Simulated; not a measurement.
Isoelectronic series with 15 electrons, all held in the configuration [Ne] 3s2 3p3, which need not be the ground one along the series. Method: scalar-relativistic Kohn-Sham, BLYP, spin-polarised, spherical densities, finite nucleus; open shells are filled with parallel spins first (spin-orbit coupling, left out, can overturn this in heavy ions); Fermi nuclear charge, rms radius of each element as measured or else 0.836 A^(1/3) + 0.57 fm; computed with a radial shooting solver on a logarithmic mesh with Libxc functionals. Total energies (hartree) and mean radii <r> (bohr) (* marks an orbital that is empty in some or all of the ions):

ion    E (hartree)  3d down*  3d up*  3p down*   3p up  3s down
Rn71+  -17247.6890    0.1346  0.1347    0.1519  0.1517   0.1522
Fr72+  -17711.9703    0.1327  0.1329    0.1497  0.1496   0.1498
Ra73+  -18184.5066    0.1310  0.1311    0.1476  0.1475   0.1475
Ac74+  -18665.7560    0.1292  0.1293    0.1456  0.1455   0.1452
Th75+  -19155.0661    0.1275  0.1277    0.1436  0.1435   0.1429
Pa76+  -19653.8845    0.1259  0.1260    0.1416  0.1415   0.1407
U77+   -20160.6687    0.1243  0.1244    0.1397  0.1396   0.1385
Np78+  -20677.7604    0.1227  0.1228    0.1379  0.1378   0.1364
Pu79+  -21202.8826    0.1212  0.1213    0.1361  0.1359   0.1343
Am80+  -21738.1856    0.1197  0.1198    0.1343  0.1342   0.1323
Cm81+  -22283.8260    0.1182  0.1183    0.1325  0.1324   0.1303
Bk82+  -22838.8777    0.1168  0.1169    0.1308  0.1307   0.1283
Cf83+  -23403.8667    0.1154  0.1155    0.1292  0.1290   0.1264
Es84+  -23979.3781    0.1140  0.1141    0.1275  0.1274   0.1245
Fm85+  -24565.2500    0.1127  0.1127    0.1259  0.1258   0.1226
Md86+  -25162.2263    0.1114  0.1114    0.1243  0.1242   0.1208
No87+  -25770.3404    0.1101  0.1101    0.1228  0.1227   0.1190
Lr88+  -26389.3683    0.1088  0.1089    0.1213  0.1212   0.1172
Rf89+  -27020.5627    0.1076  0.1076    0.1198  0.1197   0.1154
Db90+  -27663.7737    0.1064  0.1064    0.1184  0.1183   0.1137
Sg91+  -28319.3263    0.1052  0.1053    0.1170  0.1169   0.1120
Bh92+  -28987.5626    0.1040  0.1041    0.1156  0.1155   0.1103
Hs93+  -29669.1097    0.1029  0.1030    0.1142  0.1141   0.1086
Mt94+  -30362.8249    0.1018  0.1018    0.1128  0.1128   0.1070

Time and hardware: 24 timed runs behind this took 0.11 to 0.12 s of wall time each (median 0.12 s), on one thread (processor not recorded).
